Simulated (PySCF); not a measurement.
Several orderings of computed values.

Species are written as SMILES; each is one conformer at its optimised geometry, gas phase, non-relativistic unless stated. Electronic properties by PySCF.

The conformers computed, where there is a choice (atom-mapped SMILES and torsion angles):
- `[CH3:1][CH2:2][C@H:3]([CH3:4])[N:5]1[CH2:6][CH2:7]1`: C1–C2–C3–C4 -63°, C2–C3–N5–C6 -83°
- `[F:1][c:2]1[cH:3][cH:4][cH:5][c:6]([CH:7]2[CH2:8][CH2:9]2)[cH:10]1`: C5–C6–C7–C8 147°
- `[F:1][C:2]([F:3])([F:4])[O:5][CH:6]=[C:7]1[CH2:8][CH2:9][CH2:10]1`: F1–C2–O5–C6 -176°, C2–O5–C6–C7 -157°
- `[CH3:1][O:2][C:3](=[O:4])[c:5]1[cH:6][cH:7][c:8]([CH3:9])[cH:10][cH:11]1`: C1–O2–C3–O4 0°, O2–C3–C5–C6 -178°
- `[SiH3:1][S:2][C@H:3]1[CH2:4][CH2:5][SiH2:6]1`: Si1–S2–C3–C4 -79°

Task: Rank by electronic spatial extent ⟨r²⟩ about the centre of nuclear charge, lowest first (wB97X-D/def2-SVPD at PBE0-D3(BJ)/def2-SVP geometries).
A. `[SiH3]S[C@H]1CC[SiH2]1` (C3H10SSi2)
B. `c1c(cccc1C1CC1)F` (C9H9F)
C. `CC[C@H](C)N1CC1` (C6H13N)
D. `BO` (BH3O)
E. `FC(F)(F)OC=C1CCC1` (C6H7F3O)
F. `COC(=O)c1ccc(C)cc1` (C9H10O2)

Result: D (76 bohr²), C (950 bohr²), A (1251 bohr²), B (1566 bohr²), E (1896 bohr²), F (2215 bohr²).

Task: By how much do the two ends of that ranking differ?

Result: By 2139 bohr², between `COC(=O)c1ccc(C)cc1` and `BO` (borinic acid).

Task: Rank by vertical ionisation energy, highest first (ΔSCF wB97X-D/def2-SVPD at PBE0-D3(BJ)/def2-SVP geometries).
A. `FC(F)(F)OC=C1CCC1` (C6H7F3O)
B. `CC[C@H](C)N1CC1` (C6H13N)
C. `BO` (BH3O)
D. `Fc1cccc(C2CC2)c1` (C9H9F)

Result: C (11.86 eV), A (9.05 eV), B (8.83 eV), D (8.64 eV).

Task: By how much do the two ends of that ranking differ?

Result: By 3.22 eV, between `BO` (borinic acid) and `Fc1cccc(C2CC2)c1`.

Task: Rank by static isotropic polarisability, highest first (wB97X-D/def2-SVPD at PBE0-D3(BJ)/def2-SVP geometries).
A. `Fc1cccc(C2CC2)c1` (C9H9F)
B. `BO` (BH3O)
C. `c1cc(ccc1C(=O)OC)C` (C9H10O2)
D. `CC[C@H](C)N1CC1` (C6H13N)
E. `FC(F)(F)OC=C1CCC1` (C6H7F3O)
F. `[SiH3]S[C@H]1CC[SiH2]1` (C3H10SSi2)

Result: C (114.9 au), F (108.7 au), A (102.4 au), D (80.3 au), E (78.4 au), B (21.3 au).

Task: By how much do the two ends of that ranking differ?

Result: By 93.6 au, between `COC(=O)c1ccc(C)cc1` and `BO` (borinic acid).

Task: Rank by dipole moment, highest first (wB97X-D/def2-SVPD at PBE0-D3(BJ)/def2-SVP geometries).
A. `Fc1cccc(C2CC2)c1` (C9H9F)
B. `CC[C@H](C)N1CC1` (C6H13N)
C. `FC(F)(F)OC=C1CCC1` (C6H7F3O)
D. `COC(=O)C1=CC=C(C)C=C1` (C9H10O2)
E. `BO` (BH3O)

Result: C (2.62 D), D (2.36 D), A (1.92 D), E (1.59 D), B (1.08 D).

Task: Give the two extremes of that set in atomic units.

Result: `CC[C@H](C)N1CC1`: 0.43 au; `FC(F)(F)OC=C1CCC1`: 1.03 au.

Task: Rank by HOMO energy, lowest first (wB97X-D/def2-SVPD at PBE0-D3(BJ)/def2-SVP geometries).
A. `FC(F)(F)OC=C1CCC1` (C6H7F3O)
B. `BO` (BH3O)
C. `C1(c2cccc(c2)F)CC1` (C9H9F)
D. `Cc1ccc(cc1)C(=O)OC` (C9H10O2)

Result: B (-10.82 eV), D (-9.01 eV), A (-8.87 eV), C (-8.59 eV).

Task: By how much do the two ends of that ranking differ?

Result: By 2.23 eV, between `Fc1cccc(C2CC2)c1` and `BO` (borinic acid).

Task: Rank by HOMO–LUMO gap, lowest first (wB97X-D/def2-SVPD at PBE0-D3(BJ)/def2-SVP geometries).
A. `Fc1cccc(C2CC2)c1`
B. `COC(=O)c1ccc(C)cc1`
C. `CC[C@H](C)N1CC1`
D. `FC(F)(F)OC=C1CCC1`
E. `[SiH3]S[C@H]1CC[SiH2]1`

Result: B (9.39 eV), A (9.79 eV), E (9.96 eV), D (10.61 eV), C (11.10 eV).

Run times: 6 timed runs behind this (TDDFT wB97X-D/def2-SVPD; inputs of 5 to 21 atoms) took 3.1 s to 7.6 min of wall time each (median 96 s), on 1 to 2 threads of various Arm Neoverse and Intel Xeon processors (where recorded). Some hosts were shared with other jobs.
